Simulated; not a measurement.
Basis sets compared for HfCp2(OH)2 (C10H12HfO2). The state is a singlet with charge 0. Geometry PBE-D4/def2-SVP. The program on 4 threads of AMD EPYC 9R45 on a shared host; times are rough, and most runs start from earlier orbitals.

```xyz
25

Hf    0.312   -0.204   -0.370
C    -1.407   -0.925    1.384
C    -0.597   -2.066    1.135
C    -0.834   -2.492   -0.208
C    -1.798   -1.616   -0.783
C    -2.144   -0.636    0.193
H    -1.464   -0.368    2.328
H     0.114   -2.524    1.833
H    -0.337   -3.331   -0.708
H    -2.198   -1.668   -1.803
H    -2.864    0.181    0.056
C     1.558    2.017   -0.671
C     1.933    1.534    0.614
C     0.775    1.536    1.445
C    -0.315    2.048    0.674
C     0.167    2.339   -0.632
H     2.209    2.104   -1.549
H     2.934    1.200    0.917
H     0.737    1.220    2.495
H    -1.342    2.197    1.031
H    -0.426    2.713   -1.475
O     1.929   -1.371   -0.180
H     2.812   -1.057   -0.436
O     0.218   -0.032   -2.363
H     0.029   -0.800   -2.928
```

In the def2 sets Hf takes a core potential; there is no spin–orbit coupling.

Binding counts from free atoms (Hf triplet, C triplet, H doublet, O triplet) in the same basis, without a counterpoise term.

| level | functions | energy (Eh) | HOMO (eV) | LUMO (eV) | binding per atom (eV) | wall time |
| --- | --- | --- | --- | --- | --- | --- |
| PBE-D4/def2-SVP | 260 | -585.9161 | -5.52 | -1.03 | 5.14 | 2.1 s |
| PBE0-D4/def2-SVP | 260 | -585.9237 | -6.60 | -0.16 | 5.04 | 3.5 s |

Estimate the rows for PBE-D4/def2-TZVP, PBE0-D4/def2-TZVP.


```json
{"level": "PBE-D4/def2-TZVP", "functions": "484", "energy (Eh)": "-586.5150", "HOMO (eV)": "-5.52", "LUMO (eV)": "-1.08", "binding per atom (eV)": "5.08", "wall time": "3.8 s"}
{"level": "PBE0-D4/def2-TZVP", "functions": "484", "energy (Eh)": "-586.5202", "HOMO (eV)": "-6.54", "LUMO (eV)": "-0.18", "binding per atom (eV)": "4.98", "wall time": "8.5 s"}
```
